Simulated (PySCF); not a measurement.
Caution: the restricted solution is unstable towards spin-unrestricted or complex orbitals, so a lower solution exists.

Species: [Ni(OH)2] (charge 0, multiplicity 1).

Question: Predict the charge on the central atom (Mulliken), charge on the central atom (meta-Löwdin), mean distance from the central atom to its bonded neighbours, LUMO and dipole moment from TPSSh-D3(BJ)/def2-TZVP // r2SCAN-D4/def2-SVP run with PySCF.

Answer: 
```
Item                                                             Value
------------------------------------------------------------  --------
charge on the central atom (Mulliken)                           0.59 e
charge on the central atom (meta-Löwdin)                        0.83 e
mean distance from the central atom to its bonded neighbours   1.700 Å
LUMO                                                          -4.22 eV
dipole moment                                                   0.40 D
```
